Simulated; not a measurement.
Problem. Ds72+, configuration [Kr] 5s2 (not the ground configuration). Calculated with a radial shooting solver on a logarithmic mesh with Libxc functionals: scalar-relativistic Kohn-Sham, BLYP, spin-polarised, spherical densities, finite nucleus; Fermi nuclear charge, rms radius 6.05 fm (estimated from 0.836 A^(1/3) + 0.57 fm). Some entries of the table are withheld. Estimate them.

orbital,occ.,eigenvalue (hartree),<r^2> (bohr^2),r(max) (bohr)
1s,2,-6900.132,0.0001500,0.005536
2s,2,(1),0.002181,0.03554
2p,6,(2),0.002225,0.03262
3s,2,-531.6296,0.01384,0.1020
3p,6,(3),0.01616,0.1095
3d,10,-390.3669,0.01358,0.09022
4s,2,-252.7721,0.05452,0.2171
4p,6,-220.6242,(4),0.2366
5s,2,-146.4473,(5),0.3861

Solution. 
(1) 2s eigenvalue (hartree): -1533.188
(2) 2p eigenvalue (hartree): -1209.391
(3) 3p eigenvalue (hartree): -443.7480
(4) 4p <r^2> (bohr^2): 0.06431
(5) 5s <r^2> (bohr^2): 0.1564

The calculation behind this took 0.21 s on one thread (processor not recorded).
